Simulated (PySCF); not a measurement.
## C6H13N3Ti: core ionisation energies

Species: Ti(C5H4Me)(NH2)3, C₆H₁₃N₃Ti (singlet state).
Cartesian coordinates in Å at the PBE0-D3(BJ)/def2-SVP level; atoms count from 1:
```
atom  x, y, z in Å
Ti1   -0.122    0.385   -0.786
C2     0.232   -0.711    1.302
C3     0.723   -2.122    1.320
C4     1.021    0.462    1.303
C5     0.160    1.587    1.252
C6    -1.172    1.114    1.248
C7    -1.129   -0.296    1.259
H8     0.141   -2.745    0.625
H9     0.641   -2.560    2.328
H10    1.779   -2.180    1.018
H11    2.109    0.494    1.298
H12    0.473    2.630    1.207
H13   -2.070    1.726    1.180
H14   -1.990   -0.964    1.225
N15    1.580    0.328   -1.605
H16    1.804    0.976   -2.354
H17    2.427   -0.134   -1.286
N18   -0.945    1.861   -1.626
H19   -1.108    2.796   -1.266
H20   -1.493    1.718   -2.471
N21   -0.953   -1.122   -1.575
H22   -0.495   -1.593   -2.350
H23   -1.757   -1.660   -1.267
```

Computed with PySCF, delta-SCF UKS SCAN, pcX-2 on the ionised atom (unc-x2c-TZVPall on a metal), pcseg-1 elsewhere, spin-free X2C. These are vertical core ionisation energies against the vacuum level, from separate self-consistent calculations with and without the core hole.

**Question.** List the computed XPS lines with their assignment.

**Answer.** 
| atom(s) | environment | level | binding energy (eV) | above the level's lowest (eV) | count |
| --- | --- | --- | --- | --- | --- |
| C2 | carbon bonded to 3 C and Ti | C 1s | 289.95 | +0.20 | 1 |
| C3 | carbon bonded to C and 3 H | C 1s | 290.53 | +0.78 | 1 |
| C4 | carbon bonded to 2 C, Ti and H | C 1s | 289.76 | +0.01 | 1 |
| C5/C6 | carbon bonded to 2 C, Ti and H | C 1s | 289.75 | 0.00 | 2 |
| N15 | nitrogen bonded to Ti and 2 H | N 1s | 402.91 | 0.00 | 1 |

Lowest listed C 1s: C5/C6, bonded to 2 C, H and Ti. Highest, 0.78 eV above it: C3, bonded to C and 3 H. The values 289.75 and 289.76 eV lie too close for their order to be trusted.

**Question.** Which photon wavelength matches the N 1s of N15 threshold?

**Answer.** λ = hc/E = 12398.42 eV Å / 402.91 eV = 30.772 Å.

**Question.** Which photon energy gives electrons from N 1s of N15 a kinetic energy of 150 eV, and what is their de Broglie wavelength?

**Answer.** hν = 402.91 + 150 = 552.91 eV, recoil neglected; λ = 12.264 Å/√(E/eV) = 1.00 Å.

Topologically equivalent atoms share the value of their first member; where this conformer doesn't relate them by symmetry, their own values could differ. The list is incomplete; no value stands for C 1s of C7 or N 1s of N18, N21 (hole states with ⟨S²⟩ of 1 or more are left out). No level of titanium is listed. Isolated species at its PBE0-D3(BJ)/def2-SVP geometry, gas phase. Metal 2p energies of this one-determinant scheme are less reliable than its 1s energies.

On 2 threads of an AMD EPYC 9R45, shared host with 96 logical CPUs at a one-minute load of 23, this took 97 s wall, 4.3 min CPU and 1.5 GiB of memory at its peak.
